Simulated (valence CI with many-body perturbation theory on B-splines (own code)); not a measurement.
## Valence orbitals of Lv44+

Method: configuration interaction combined with many-body perturbation theory (CI+MBPT): four valence electrons over a frozen Dirac-Fock core [Xe] 4f14, radial functions for each j: 7 s, 7 p, 8 d, 6 f, 4 g, 1 h, with the one-electron correlation potential Σ1, the two-electron term Σ2, the three-electron term Σ3, Breit, model QED; selected CI, second order for the rest, scaled by the run's own slope (own B-spline code, finite nucleus).

The last digits are not significant, and no measured levels were compared; by estimate large intervals hold to a few tenths of a per cent, small ones and those within an open d or f shell to about a per cent. Excitations out of the core, of the other parity, are not computed and may begin above about 143 eV (a cautious bound); beyond it only levels of the ground parity were kept, without lifetimes. The start configuration was taken from a lighter ion of the sequence.

These are the spectroscopic orbitals of the CI (the correlating ones are not listed), shaped by the core and the other valence electrons. h is the expectation value of the core's Dirac-Fock operator, without the valence repulsion; Σ1 is computed up to l = 3 at one energy for each symmetry, that of its lowest orbital but kept below the first core excitation, so for empty shells it is not the orbital's own correlation shift; Breit and QED include the response of the core.

```csv
Orbital,h (hartree),Σ1 (cm⁻¹),Breit (cm⁻¹),QED (cm⁻¹),⟨r⟩ (bohr)
6s1/2,-55.317,-17152,12343,8325,0.6761
7s1/2,-36.975,-7007,6627,4531,1.010
8s1/2,-26.522,-3750,3916,2739,1.411
6p1/2,-53.018,-18036,18461,1886,0.6879
7p1/2,-35.691,-7588,10166,1055,1.028
8p1/2,-25.728,-4093,5948,646,1.436
6p3/2,-47.403,-11175,6855,1940,0.7750
7p3/2,-32.575,-5315,3974,1135,1.130
8p3/2,-23.808,-3036,3014,713,1.555
5d3/2,-69.514,-22948,13760,-1139,0.4798
6d3/2,-43.862,-11372,6509,-389,0.7938
7d3/2,-30.527,-5809,3728,-210,1.168
5d5/2,-67.581,-20285,8555,-339,0.4960
6d5/2,-42.905,-11292,4234,-39.7,0.8130
7d5/2,-29.976,-5812,2528,-12.9,1.190
5f5/2,-58.966,-40761,4186,-1338,0.5046
6f5/2,-38.7,-12354,2277,-572,0.8424
5f7/2,-58.427,-34014,1612,-941,0.5112
6f7/2,-38.414,-11705,983,-386,0.8497
5g7/2,-50.117,,-23.8,-776,0.5053
5g9/2,-50.011,,-1311,-654,0.5079
```

Among the shells of the start configuration 5d4, Σ1 is largest in size for 5d3/2, where it is 0.15 % of h.

Lowest root of each symmetry, sizes in configuration state functions:

```
J  Parity  Roots  Reference  Variational  Second order  Change by selected CI (cm⁻¹)  Change by second order (cm⁻¹)
0    even      5         64         5279         26706                         -4544                             -2
1    even      5        150        13137        104281                         -3564                             -4
2    even      9        231        19486        156280                         -4216                             -6
3    even      7        246        21448        212385                         -4284                             -7
4    even      8        241        22347        205873                         -4133                             -6
5    even      3        187        17901        171451                         -3471                             -9
6    even      2        138        10243         97956                         -3643                             -9
1     odd      2         63        12361         85112                        -14732                             -8
2     odd      3         89        18523        125388                         -8883                             -7
3     odd      3         94        21149        149939                         -9549                             -8
4     odd      3         83        19749        156741                         -8610                             -6
5     odd      2         62        17129        140031                         -9260                            -14
```

The calculation behind this needed 72 s (wall time) on one thread of Intel Xeon at 2.3 GHz. The host was shared with other jobs.
